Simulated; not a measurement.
# Molecular dynamics of CH2BNO

Input:

```yaml
crystal:
  periodic: [false, false, false]
  atoms:
    - { symbol: O, position_ang: [0.737012, 0.563525, -1.334597] }
    - { symbol: C, position_ang: [0.152505, 0.128214, -0.208381] }
    - { symbol: "N", position_ang: [-0.636709, -0.931196, 0.077183] }
    - { symbol: B, position_ang: [-0.297068, -0.005397, 1.185429] }
    - { symbol: H, position_ang: [0.52866, -0.03917, -2.105272] }
    - { symbol: H, position_ang: [-0.4422, 0.220025, 2.339338] }
basis:
  gaussian: { orbitals: "6-31G" }
hamiltonian:
  xc: pbe
md:
  timestep: 0.5
  n_steps: 500
  ensemble: nvt_nose_hoover
  temperature: 700.0
  initial_velocities: maxwell_boltzmann
  seed: 964159
  nose_hoover: { tau: 50.0, chain_length: 5 }
  temperature_schedule:
    - { n_steps: 125, end_temperature: 700.0 }
    - { n_steps: 375, end_temperature: 1400.0 }
scf:
  lower_state_search: "off"
```

Run as:

```bash
$ dft run input.yaml --threads 1 --pin off --max-ram 2048MiB --backend cpu --events-out ev --progress --plain --runs-dir out
```

It starts from a relaxed structure.

Output, in part (step lines, the closing report, with atoms numbered from 0):

```
md step     0: t =     0.00 fs  T =   700.0 K (target 700.0 K)  F+E_penalty+E_count = -5273.10992945 eV  E_kin = 0.361928 eV  conserved = -5272.74800145 eV  (14 SCF iters)
md step     1: t =     0.50 fs  T =   687.0 K (target 700.0 K)  F+E_penalty+E_count = -5273.10310457 eV  E_kin = 0.355226 eV  conserved = -5272.74787857 eV  (20 SCF iters)
md step     2: t =     1.00 fs  T =   650.9 K (target 700.0 K)  F+E_penalty+E_count = -5273.08415614 eV  E_kin = 0.336525 eV  conserved = -5272.74763301 eV  (20 SCF iters)
md step     3: t =     1.50 fs  T =   598.6 K (target 700.0 K)  F+E_penalty+E_count = -5273.05682478 eV  E_kin = 0.309495 eV  conserved = -5272.74733840 eV  (20 SCF iters)
md step     4: t =     2.00 fs  T =   539.0 K (target 700.0 K)  F+E_penalty+E_count = -5273.02569820 eV  E_kin = 0.278662 eV  conserved = -5272.74705869 eV  (20 SCF iters)
md step     5: t =     2.50 fs  T =   480.4 K (target 700.0 K)  F+E_penalty+E_count = -5272.99518533 eV  E_kin = 0.248393 eV  conserved = -5272.74683940 eV  (20 SCF iters)
md step     6: t =     3.00 fs  T =   429.6 K (target 700.0 K)  F+E_penalty+E_count = -5272.96876743 eV  E_kin = 0.222145 eV  conserved = -5272.74670671 eV  (20 SCF iters)
md step     7: t =     3.50 fs  T =   390.7 K (target 700.0 K)  F+E_penalty+E_count = -5272.94855287 eV  E_kin = 0.202015 eV  conserved = -5272.74667082 eV  (20 SCF iters)
[... lines left out ...]
md step   497: t =   248.50 fs  T =  1282.2 K (target 1393.5 K)  F+E_penalty+E_count = -5272.28370464 eV  E_kin = 0.662952 eV  conserved = -5272.74333996 eV  (21 SCF iters)
md step   498: t =   249.00 fs  T =  1291.9 K (target 1395.3 K)  F+E_penalty+E_count = -5272.28520397 eV  E_kin = 0.667973 eV  conserved = -5272.74299242 eV  (21 SCF iters)
md step   499: t =   249.50 fs  T =  1332.9 K (target 1397.2 K)  F+E_penalty+E_count = -5272.30318402 eV  E_kin = 0.689185 eV  conserved = -5272.74297599 eV  (20 SCF iters)
md step   500: t =   250.00 fs  T =  1406.6 K (target 1399.1 K)  F+E_penalty+E_count = -5272.33819573 eV  E_kin = 0.727249 eV  conserved = -5272.74325343 eV  (20 SCF iters)
Total energy: -5272.33821683 eV, -193.7548557495 hartree
Atom 0 at     0.808238     0.593033    -1.412339 Å, force    -1.387814    -0.977091     2.961911 eV/Å
Atom 1 at     0.145910     0.075016    -0.239231 Å, force     1.165195     2.334209     1.041594 eV/Å
Atom 2 at    -0.684607    -0.894265     0.131889 Å, force    -0.984877    -1.435276    -1.363406 eV/Å
Atom 3 at    -0.338604    -0.032845     1.248952 Å, force     1.729084     0.465530     1.040716 eV/Å
Atom 4 at     0.464146     0.142770    -2.208931 Å, force    -0.267419    -0.568820    -0.842558 eV/Å
Atom 5 at    -0.318570    -0.015189     2.603109 Å, force    -0.254170     0.181448    -2.838256 eV/Å
Dipole moment:    -0.008887     0.058101    -0.205435 e Å
```

The steps, from the saved trajectory:

```tsv
time (fs)	T (K)	potential energy less start (eV)	conserved less start (meV/atom)
0.0	700	0.000	0.00
8.0	206	0.258	0.18
16.0	197	0.267	0.21
24.0	545	0.101	0.06
32.0	407	0.195	0.09
40.0	365	0.237	0.19
48.0	592	0.157	0.14
56.0	361	0.321	0.14
64.0	457	0.317	0.33
72.0	778	0.196	0.13
80.0	593	0.332	0.08
88.0	702	0.310	0.38
96.0	647	0.364	0.27
104.0	549	0.431	0.24
112.0	803	0.317	0.36
120.0	734	0.376	0.43
128.0	539	0.491	0.36
136.0	1036	0.260	0.29
144.0	612	0.507	0.57
152.0	465	0.601	0.45
160.0	1414	0.151	0.20
168.0	777	0.535	0.49
176.0	450	0.730	0.49
184.0	1484	0.245	0.19
192.0	1134	0.496	0.24
200.0	699	0.773	0.67
208.0	1341	0.504	0.36
216.0	1290	0.593	0.24
224.0	1104	0.758	0.75
232.0	1705	0.512	0.44
240.0	971	0.947	0.59
248.0	1293	0.817	0.68
```

All steps were run. The conserved energy stayed within 1.1 meV per atom of its start (net change 0.79 meV per atom), so the integration is sound. The schedule's set-point averaged 1167 K over the second half and the system 995 K. A run of 0.25 ps of so small a system gives no equilibrium averages. Limits of this set-up: no polarisation functions.

The same pairs are bonded in the first frame and the last. Pairs count as bonded within 1.25 times the sum of covalent radii (0.12 Å more for H–H).

Last frame:

```xyz
6
Properties=species:S:1:pos:R:3
O 0.808 0.593 -1.412
C 0.146 0.075 -0.239
N -0.685 -0.894 0.132
B -0.339 -0.033 1.249
H 0.464 0.143 -2.209
H -0.319 -0.015 2.603
```

Time of the run: 5 min on 1 CPU thread of a shared host.
